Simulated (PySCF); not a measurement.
Am (americium, neutral) across methods

[Rn] 5f6 6d1 7s2, one real determinant (an excited configuration). Calculation: PySCF 2.14, in cc-pVDZ-X2C (9s8p6d4f1g, 100 functions); scalar relativity by spin-free X2C-1e.

| method | E (hartree) | mean ε 7s α (eV) | mean ε 7s β (eV) | mean ε 6d α (eV) | Σ⟨r²⟩ (bohr²) | ⟨S²⟩ |
| --- | --- | --- | --- | --- | --- | --- |
| PBE0 | -30393.19 | -5.134 | -4.497 | -3.672 | 98.70 | 15.806 |
| LDA | -30376.47 | -4.816 | -4.183 | -2.723 | 98.01 | 15.767 |
| UHF | -30384.81191 | -6.097 | -5.270 | -6.145 | 101.6 | 15.887 |
| PBE | -30394.02 | -4.618 | -3.974 | -2.742 | 98.66 | 15.800 |
| r2SCAN | -30393.09 | -4.664 | -3.983 | -3.186 | 98.97 | 15.966 |

⟨L²⟩ = 18.22 against 30 for a pure H term, so this real determinant mixes terms. Spin-orbit coupling, absent here, splits the open shell strongly.
